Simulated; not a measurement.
Question: The mean radii <r> (bohr) of the occupied orbitals of an atom or ion are listed with their occupations. Calculated with a radial shooting solver on a logarithmic mesh with Libxc functionals: Dirac Kohn-Sham, BLYP, spin-unpolarised, spherical densities, finite nucleus; Fermi nuclear charge, rms radius of each element as measured or else 0.836 A^(1/3) + 0.57 fm.

orbital  occ.      <r>
1s1/2       2  0.01529
2s1/2       2  0.06359
2p1/2       2  0.05196
2p3/2       4  0.06125
3s1/2       2   0.1648
3p1/2       2   0.1554
3p3/2       4   0.1720
3d3/2       4   0.1490
3d5/2       6   0.1540
4s1/2       2   0.3486
4p1/2       2   0.3463
4p3/2       4   0.3750
4d3/2       4   0.3678
4d5/2       6   0.3760
4f5/2       5   0.3524

Name the element and its charge. Open shells, if any, fill j = l - 1/2 first.

Answer: Z = 85, astatine, charge +34: At34+ in [Kr] 4d10 4f5. The 1s radius gives Z: for a bare nucleus <r> = (2 gamma + 1)/(2Z) with gamma = sqrt(1 - (Z/c)^2), 0.01511 bohr for Z = 85, and screening makes it slightly larger (0.01529 here). The occupations add up to 51, and the charge is Z minus that.

The run behind this took 0.12 s on one thread (processor not recorded).
